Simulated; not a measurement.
`C=N[Si](N)(O)F` + NH₃ → `N[Si](N)(O)F` + `C=N`  (ligand exchange at the Si–N bond)

Program: an electronic-structure code. Geometries: PBE0-D4/def2-TZVP. ΔE: electronic, gas phase. CCSD(T)/CBS adds triple-zeta CCSD(T) − MP2 to the extrapolated MP2 energy (def2 sets, frozen cores). This one scheme is used for every species. Each species was taken in one conformer, which may not be the lowest.

`C=N[Si](N)(O)F`:

```xyz
11

C     1.891   -0.771    0.773
N     0.636   -0.800    0.707
Si   -0.347    0.063   -0.411
N    -1.474    1.100    0.317
O    -1.059   -1.098   -1.298
F     0.538    1.025   -1.334
H     2.417   -1.346    1.545
H     2.532   -0.192    0.092
H    -2.095    0.766    1.035
H    -1.255    2.075    0.435
H    -1.783   -0.822   -1.861
```

NH₃:

```xyz
4

N    -0.026   -0.276   -0.048
H     0.842    0.091   -0.419
H    -0.778    0.251   -0.475
H    -0.039   -0.065    0.942
```

`N[Si](N)(O)F`:

Z-matrix (Å, degrees):
```
Si
N 1 1.695
O 1 1.637 2 119.6
N 1 1.685 2 109.0 3 -119.1
F 1 1.605 2 102.6 3 116.5
H 2 1.005 1 121.3 3 -92.7
H 2 1.005 1 121.7 3 61.7
H 3 0.958 1 116.8 2 83.1
H 4 1.004 1 122.0 2 -41.3
H 4 1.005 1 121.9 2 158.9
```

`C=N`:

Cartesian coordinates in Å:
```
C 0.004 0.337 0.197
N 0.417 -0.832 -0.031
H -0.791 0.841 -0.364
H 0.460 0.907 1.009
H -0.090 -1.253 -0.811
```

```
         level  ΔE (eV)
MP2/def2-QZVPP    -0.22
 MP2/CBS(def2)    -0.22
```

Problem. What does CCSD(T)/CBS give? (Best estimate.)

Solution. The program gave: -0.24 eV. The listed levels differ from it by 0.02, 0.02 eV.

Largest T1 diagnostic among the species: 0.012.

CCSD(T)/CBS has its own doubt, a few kJ/mol and more with outer-core shells, so smaller differences from it don't rank the levels.

Wall-clock times of runs on species here (4 to 11 atoms): PBE0-D4/def2-TZVP vibrational analysis (3 runs), 7.5 s to 1.9 min each on 2 to 4 threads; CCSD(T)/def2-QZVPP single point (2 runs), 10 to 21 s each on 2 threads; PBE0-D4/def2-TZVP relaxation (4 runs), 2.4 to 55 s each on 2 to 4 threads; MP2/def2-QZVPP single point (2 runs), 17 to 24 s each on 4 threads. They ran on various AMD EPYC and Arm Neoverse processors (where recorded). Some hosts were shared with other jobs. The program was a development build.
